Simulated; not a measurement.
Reactions of `FC(F)(F)OBCl`.

Gas-phase electronic energies from the program, PBE0-D4/def2-TZVP geometries. CBS: MP2 limit from def2 TZ/QZ plus the TZ coupled-cluster correction, frozen cores. This one scheme is used for every species. DFT in def2-TZVPP. Elements past krypton have def2 core potentials. For Se, Sn outer-core shells are correlated without core-valence functions, which leaves a few kJ/mol of doubt a bond. Scalar relativity is left out up to krypton. Each species was taken in one conformer, which may not be the lowest.

```csv
reaction,MP2/CBS(def2) (eV),B2PLYP (eV),CCSD(T)/CBS(def2) (eV)
`FC(F)(F)OBCl` + `[SiH3][SeH]` → `[SiH3][Se]BCl` + `OC(F)(F)F`,0.34,0.49,0.42
`FC(F)(F)OBCl` + `[OH][Sn]([OH])([F])[F]` → `FBOC(F)(F)F` + `[OH][Sn]([OH])([F])[Cl]`,-0.98,-0.99,-0.98
`FC(F)(F)OBCl` + HCl → `ClBCl` + `OC(F)(F)F`,0.25,0.29,0.30
`FC(F)(F)OBCl` + `[OH][SnH]([F])[F]` → `[F][SnH]([F])[O]C(F)(F)F` + `OBCl`,-0.25,-0.24,-0.25
`FC(F)(F)OBCl` + `CF` → `FCC(F)(F)F` + `OBCl`,-0.32,-0.27,-0.30
`FC(F)(F)OBCl` + NH₃ → `NBCl` + `OC(F)(F)F`,-0.21,-0.22,-0.19
```

Largest T1 diagnostic: 0.015, for `[OH][Sn]([OH])([F])[F]`.

Wall-clock times of runs on species here: PBE0-D4/def2-TZVP vibrational analysis (13 runs), 1.5 to 88 s each. They ran on 2 to 4 threads of various AMD EPYC, Arm Neoverse and Intel Xeon processors (where recorded). Some shared hosts; development build.
